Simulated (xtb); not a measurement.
Br4Hf, triplet, at a GFN2-xTB geometry (such geometries of metal compounds can be far from the true shape) (the multiplicity is a formal guess), atoms displaced at random by about 0.06 Å a coordinate; GFN2-xTB run with xtb.

Starting point, a job that works:

The xtb input:
```
$ xtb mol.xyz --gfn 2 --chrg 0 --uhf 2 --ohess --json

# file mol.xyz
5

Hf     0.03732170     0.08584035    -0.01639857
Br     2.00908984    -0.50889389    -1.46234133
Br     0.80330915     0.27555427     2.36613999
Br    -1.08043382     2.12036529    -0.80118709
Br    -1.69925049    -1.95261816    -0.11577611
```

It converges to -17.96902 Eh.

Edit:
```diff
-$ xtb mol.xyz --gfn 2 --chrg 0 --uhf 2 --ohess --json
+$ xtb mol.xyz --gfn 2 --chrg 0 --uhf 2 --ohess --solvent --json
```

Q: What happens when this is run?

A: An option is misspelt. The program ignores the option; the run is otherwise unchanged.

Edit:
```diff
-$ xtb mol.xyz --gfn 2 --chrg 0 --uhf 2 --ohess --json
+$ xtb mol.xyz --gfn 2 --chrg 0 --uhf 2 --hess --json
```

Q: Predict the outcome of the edited job.

A: --hess was run on a geometry that wasn't optimised. The run ends without an error, but with the wrong result: -17.96649 Eh against -17.96902 Eh for the correct input (1.59 kcal/mol). Signs: gap 0.01 eV in place of 0.00 eV; gradient norm 0.023 Eh/bohr in place of 0.000 Eh/bohr.

Edit:
```diff
-$ xtb mol.xyz --gfn 2 --chrg 0 --uhf 2 --ohess --json
+$ xtb mol.xyz --gfn 3 --chrg 0 --uhf 2 --ohess --json
```

Q: What happens when this is run?

A: --gfn 3 names no method. The program accepts it and gives the same energy as the correct input, -17.96902 Eh, so here the slip does no harm.
